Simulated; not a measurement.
**A relaxation, step by step**

C2H7GaS, singlet, PBE0-D4/def2-TZVP. Settings:

```yaml
hamiltonian: {xc: pbe0, dispersion: d4}
relax: {f_tol: 0.005, max_steps: 200}
```

Start, a step off a saddle point along its unstable mode:

```xyz
11
angstrom
Ga -0.6693 0.0268 1.5307
C 0.5407 -0.4077 -0.0723
C -0.2236 -0.0468 -1.3325
S 0.4849 1.7412 2.1306
H 0.8505 0.9544 1.0556
H -1.9032 -0.8736 1.7317
H 1.5997 -0.0821 -0.1776
H 0.6286 -1.4742 0.1085
H -1.2584 -0.3905 -1.2592
H -0.2572 1.0398 -1.4824
H 0.2073 -0.4871 -2.2330
```

| step | energy less the last (meV) | largest force component (eV/Å) |
| --- | --- | --- |
| 1 | 1481.4 | 1.225 |
| 2 | 907.1 | 1.485 |
| 3 | 547.2 | 1.242 |
| 4 | 303.1 | 1.182 |
| 5 | 141.5 | 0.805 |
| 6 | 36.3 | 0.363 |
| 7 | 6.9 | 0.213 |
| 8 (rejected trial) | 10.5 | 0.152 |
| 9 | 0.8 | 0.101 |
| 10 | 0.1 | 0.028 |
| 11 | 0.0 | 0.013 |
| 12 | 0.0 | 0.004 |

Step 5, positions (Å) and forces (eV/Å):

| atom | x | y | z | Fx | Fy | Fz |
| --- | --- | --- | --- | --- | --- | --- |
| Ga1 | -0.567 | -0.055 | 1.457 | 0.228 | -0.002 | -0.215 |
| C2 | 0.445 | -0.615 | -0.145 | 0.232 | -0.126 | -0.163 |
| C3 | -0.240 | -0.115 | -1.417 | -0.104 | 0.128 | 0.011 |
| S4 | 0.288 | 1.784 | 2.334 | 0.531 | -0.370 | -0.791 |
| H5 | 1.202 | 1.574 | 1.320 | -0.352 | 0.541 | 0.805 |
| H6 | -1.857 | -0.703 | 1.979 | -0.358 | -0.114 | 0.252 |
| H7 | 1.467 | -0.215 | -0.070 | -0.155 | -0.061 | -0.035 |
| H8 | 0.546 | -1.705 | -0.208 | -0.035 | 0.050 | 0.165 |
| H9 | -1.263 | -0.500 | -1.478 | 0.016 | 0.014 | -0.110 |
| H10 | -0.307 | 0.978 | -1.444 | 0.005 | -0.041 | 0.000 |
| H11 | 0.285 | -0.427 | -2.327 | -0.008 | -0.019 | 0.081 |

Step 6, positions (Å) and forces (eV/Å):

| atom | x | y | z | Fx | Fy | Fz |
| --- | --- | --- | --- | --- | --- | --- |
| Ga1 | -0.569 | -0.076 | 1.431 | 0.345 | 0.070 | 0.001 |
| C2 | 0.428 | -0.661 | -0.171 | -0.078 | -0.079 | -0.088 |
| C3 | -0.232 | -0.110 | -1.437 | 0.026 | 0.008 | -0.029 |
| S4 | 0.242 | 1.785 | 2.322 | 0.224 | -0.150 | -0.363 |
| H5 | 1.231 | 1.759 | 1.389 | -0.239 | 0.172 | 0.354 |
| H6 | -1.810 | -0.720 | 2.100 | -0.176 | -0.038 | 0.069 |
| H7 | 1.467 | -0.324 | -0.100 | -0.056 | 0.058 | 0.057 |
| H8 | 0.464 | -1.753 | -0.217 | -0.040 | 0.000 | 0.024 |
| H9 | -1.249 | -0.495 | -1.552 | -0.001 | 0.009 | -0.048 |
| H10 | -0.299 | 0.983 | -1.430 | 0.022 | -0.036 | 0.026 |
| H11 | 0.327 | -0.389 | -2.335 | -0.027 | -0.014 | -0.002 |

Step 7, positions (Å) and forces (eV/Å):

```csv
atom,x,y,z,Fx,Fy,Fz
Ga1,-0.527,-0.070,1.420,0.046,0.074,0.061
C2,0.419,-0.669,-0.202,0.078,-0.070,0.010
C3,-0.244,-0.136,-1.470,-0.030,0.021,-0.041
S4,0.219,1.777,2.391,0.203,-0.085,-0.213
H5,1.277,1.868,1.550,-0.202,0.051,0.183
H6,-1.796,-0.681,2.095,-0.036,-0.021,-0.002
H7,1.457,-0.329,-0.139,-0.010,0.023,0.006
H8,0.453,-1.763,-0.228,-0.031,0.028,0.026
H9,-1.264,-0.516,-1.574,-0.011,0.014,-0.046
H10,-0.303,0.957,-1.479,0.017,-0.031,0.014
H11,0.309,-0.436,-2.365,-0.024,-0.005,0.001
```

Last step (12):

Ga1  (-0.503, -0.065, 1.420)
C2  (0.420, -0.673, -0.214)
C3  (-0.244, -0.145, -1.485)
S4  (0.216, 1.756, 2.444)
H5  (1.245, 1.962, 1.606)
H6  (-1.771, -0.699, 2.085)
H7  (1.463, -0.349, -0.166)
H8  (0.427, -1.767, -0.219)
H9  (-1.285, -0.471, -1.567)
H10  (-0.244, 0.948, -1.521)
H11  (0.274, -0.497, -2.382)
(Å)

Hardware: 8 CPU threads of an Intel Xeon Platinum 8259CL, shared host. Wall time 35 s; peak host memory 0.62 GiB.
